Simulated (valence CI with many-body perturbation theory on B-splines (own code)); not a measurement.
# Fm29+: magnetic and hyperfine properties of the levels

Computed by valence CI with perturbative core correlation (CI+MBPT): three valence electrons over a frozen Dirac-Fock core [Xe] 4f14, a basis of 9 s, 9 p, 10 d, 8 f, 5 g, 3 h, 1 i functions for each j, with the one-electron correlation potential Σ1 (screened to all orders), the two-electron term Σ2, the three-electron term Σ3, Breit, model QED; selected single and double excitations, second order for the rest (own B-spline code, finite nucleus).

No measured spectrum was set against this ion. As an estimate, large intervals hold to a few tenths of a per cent, small ones and those within an open d or f shell to about a per cent. Only levels of the ground parity were solved; by the run's estimate the other parity begins above the list, which can be wrong where configurations are misplaced.

A/g_I is the dipole constant over the nuclear g factor μ/I (μ in nuclear magnetons, uniformly magnetised nucleus), B/Q the quadrupole constant per barn. Both hold the static response of the core; the bare values leave it out. Large factors of s and p1/2 electrons are usually good to 5 to 10 %; those of open d and f shells near neutrality can be off by tens of per cent, and small factors of p3/2, d and f electrons come from cancelling terms and can be off by a factor of two or in sign, in half-filled shells by more. B is blank for J = 1/2, where it vanishes, and for nearly pure S terms. Energies count from the lowest level.

Levels are named by their leading jj configuration (3d3/2^4 stands for four electrons in 3d with j = 3/2), which in mixed levels can hold well under half, so a name can repeat and another be missing. Letters in brackets count levels of one name in rising energy.

| Level | E (cm⁻¹) | g | A/g_I (MHz) | A/g_I bare | B/Q (MHz/b) | B/Q bare |
| --- | --- | --- | --- | --- | --- | --- |
| (5d3/2^3) J=3/2 | 0 | 0.729 | 21900 | 20600 | -15900 | -14700 |
| (5d3/2^2 5d5/2) J=5/2 [a] | 137210 | 1.060 | 10800 | 11500 | -8690 | -8140 |
| (5d3/2^2 5d5/2) J=3/2 | 148850 | 1.179 | 7600 | 9120 | -2510 | -2280 |
| (5d3/2^2 5d5/2) J=7/2 | 159380 | 1.044 | 12000 | 12700 | 6000 | 5270 |
| (5d3/2^2 5d5/2) J=9/2 | 159990 | 1.039 | 12400 | 13100 | 16300 | 14500 |
| (5d3/2^2 5d5/2) J=1/2 | 160210 | 1.819 | -15100 | -10100 |  |  |
| (5d3/2^2 5d5/2) J=5/2 [b] | 207420 | 1.242 | 5600 | 7510 | 25800 | 23300 |
| (5d3/2 5d5/2^2) J=7/2 [a] | 293620 | 1.129 | 8070 | 9060 | -2710 | -2560 |
| (5d3/2 5d5/2^2) J=9/2 | 304310 | 1.138 | 8510 | 9690 | 3520 | 2900 |
| (5d3/2 5d5/2^2) J=3/2 [a] | 312620 | 1.117 | 9840 | 11000 | -14800 | -13500 |
| (5d3/2 5d5/2^2) J=1/2 | 318660 | 1.512 | -7660 | -4920 |  |  |
| (5d3/2 5d5/2^2) J=5/2 [a] | 320710 | 1.308 | 771 | 2590 | 17900 | 16200 |
| (5d3/2 5d5/2^2) J=11/2 | 324410 | 1.088 | 10200 | 11100 | 31700 | 28800 |
| (5d3/2 5d5/2^2) J=5/2 [b] | 339820 | 1.092 | 10900 | 12000 | -6540 | -5960 |
| (5d3/2 5d5/2^2) J=7/2 [b] | 341140 | 1.090 | 10500 | 11500 | 6810 | 6390 |
| (5d3/2 5d5/2^2) J=3/2 [b] | 381570 | 0.880 | 18900 | 18800 | 20700 | 18900 |
| (5d5/2^3) J=9/2 | 460190 | 1.169 | 6520 | 7700 | 1910 | 1780 |
| (5d5/2^3) J=3/2 | 486340 | 1.147 | 7020 | 8040 | 1100 | 1020 |
| (5d5/2^3) J=5/2 | 508150 | 1.173 | 6490 | 7720 | 1750 | 1640 |

Timing: the calculation behind this took 81 s on one thread of Arm Neoverse V1. The host was shared with other jobs.
